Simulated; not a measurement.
Series Cp2HfX2: PBE0-D4/def2-SVP single points on relaxed structures, gas phase. Core potentials for Hf, no spin–orbit coupling. Binding counts from free atoms in the multiplicity of their measured ground term, without zero-point energy. Names give formal oxidation states. The structures are stationary points that may keep the symmetry of their start. Remarks come from the PBE and PBE0 runs and from stability tests at other levels; not every state was tested.

```tsv
species	atoms	state	geometry	HOMO (eV)	LUMO (eV)	gap (eV)	binding per atom (eV)	point group (within 0.1 Å)	remarks
HfCp2Br2 (C10H10Br2Hf)	23	singlet	PBE-D4/def2-SVP	-6.87	-1.81	5.06	5.02	–	–
HfCp2(OH)2 (C10H12HfO2)	25	singlet	PBE-D4/def2-SVP	-6.60	-0.16	6.44	5.04	C2	–
HfCp2(CN)2 (C12H10HfN2)	25	singlet	PBE-D4/def2-SVP	-7.82	-2.77	5.05	5.31	–	–
HfCp2(NCS)2 (C12H10HfN2S2)	27	singlet	PBE-D4/def2-SVP	-6.68	-2.18	4.50	5.22	–	–
HfCp2Ph2 (C22H20Hf)	43	singlet	r2SCAN-D4/def2-SVP	-6.43	-1.37	5.06	5.25	–	restricted SCF unstable in HF
```

The gap (eV) runs from 4.50 (HfCp2(NCS)2) to 6.44 (HfCp2(OH)2).

Cost: 21 of the runs behind this (inputs of 23 to 43 atoms) needed 2.3 to 75 s of wall time each (median 17 s), on 2 to 4 threads of various AMD EPYC and Arm Neoverse processors, plus one NVIDIA H100 GPU for 9 of the runs. The hosts and some GPUs were shared, and the program was a development build.
